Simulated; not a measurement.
The numbers below are computed, except where a source is named.
Species: neutral roentgenium. Configuration: [Rn] 5f14 6d9 7s0.5 7p1.5 (fractional occupations, a model configuration). Level of theory: scalar-relativistic Kohn-Sham, SCAN, spin-unpolarised, spherical densities, finite nucleus; meta-GGA in the generalised Kohn-Sham scheme; Fermi nuclear charge, rms radius 6.05 fm (estimated from 0.836 A^(1/3) + 0.57 fm) (a radial shooting solver on a logarithmic mesh with Libxc functionals).

Radial electron density D(r) = 4 pi r^2 rho(r):

r (bohr)   D(r) (e/bohr)
0.0004509          27.63
0.000626           39.80
0.000869           56.09
0.001206           77.01
0.001675           102.2
0.002325           129.8
0.003227           155.4
0.00448            172.0
0.006219           173.1
0.008633           159.1
0.01198            146.2
0.01664            160.6
0.02309            205.7
0.03206            232.2
0.0445             201.3
0.06178            187.1
0.08576            228.7
0.119              195.4
0.1653             157.7
0.2294             177.3
0.3185             100.9
0.4421             72.35
0.6137             64.55
0.852              34.52
1.183              19.49
1.642              9.551
2.279              3.761
3.164              1.258
4.392             0.4236
6.097             0.1304
8.464            0.02263
11.75           0.001523

D(r) has 5 maxima, at r = 0.00538, 0.0315, 0.0914, 0.217, 0.498 bohr, and minima at 0.0125, 0.0561, 0.156, 0.411 bohr, inside which lie 1.78, 10.53, 30.22, 62.73 electrons.

The run behind this took 0.17 s (wall time) on one thread (processor not recorded).
